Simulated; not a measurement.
Pa40+, 51 electrons, occupied as [Kr] 4d10 5s2 5p3 (not the ground configuration).

Method: Dirac Kohn-Sham, BLYP, spin-unpolarised, spherical densities, finite nucleus; open shells fill j = l - 1/2 first; Fermi nuclear charge, rms radius 5.6995 fm; computed with a radial shooting solver on a logarithmic mesh with Libxc functionals.

Energy parts (eV):
total: -715091.14
kinetic: 876542.63
electron-nucleus: -1754439.85
Hartree: 173597.18
exchange-correlation: -10791.10

Orbitals (lengths in bohr, moments of r in powers of bohr):
| orbital | occ. | eigenvalue (eV) | <1/r> | <r> |
|---|---|---|---|---|
| 1s1/2 | 2 | -114362.9 | 120.1 | 0.01388 |
| 2s1/2 | 2 | -22697.31 | 30.29 | 0.05752 |
| 2p1/2 | 2 | -21957.27 | 30.27 | 0.04662 |
| 2p3/2 | 4 | -18335.64 | 22.49 | 0.05672 |
| 3s1/2 | 2 | -7009.169 | 11.10 | 0.1489 |
| 3p1/2 | 2 | -6673.397 | 11.01 | 0.1399 |
| 3p3/2 | 4 | -5830.772 | 8.972 | 0.1575 |
| 3d3/2 | 4 | -5295.426 | 8.851 | 0.1360 |
| 3d5/2 | 6 | -5123.511 | 8.436 | 0.1412 |
| 4s1/2 | 2 | -2896.389 | 5.081 | 0.3083 |
| 4p1/2 | 2 | -2746.091 | 4.994 | 0.3044 |
| 4p3/2 | 4 | -2489.543 | 4.294 | 0.3331 |
| 4d3/2 | 4 | -2252.588 | 4.161 | 0.3223 |
| 4d5/2 | 6 | -2201.416 | 4.017 | 0.3303 |
| 4f5/2 | 0 | -1914.681 | 3.827 | 0.3021 |
| 4f7/2 | 0 | -1899.401 | 3.774 | 0.3055 |
| 5s1/2 | 2 | -1525.567 | 2.720 | 0.5543 |
| 5p1/2 | 2 | -1455.533 | 2.663 | 0.5585 |
| 5p3/2 | 1 | -1357.642 | 2.383 | 0.5985 |
| 5d3/2 | 0 | -1247.418 | 2.293 | 0.6042 |
| 5d5/2 | 0 | -1227.612 | 2.235 | 0.6147 |
| 6s1/2 | 0 | -949.1698 | 1.678 | 0.8853 |

The highest occupied level is 5p3/2 at -1357.6 eV. The configuration is held as typed, so some empty levels lie below it. The electron density at the nucleus is 5.742e+06 e/bohr^3.

Time and hardware: the calculation behind this needed 0.17 s on one thread (processor not recorded).
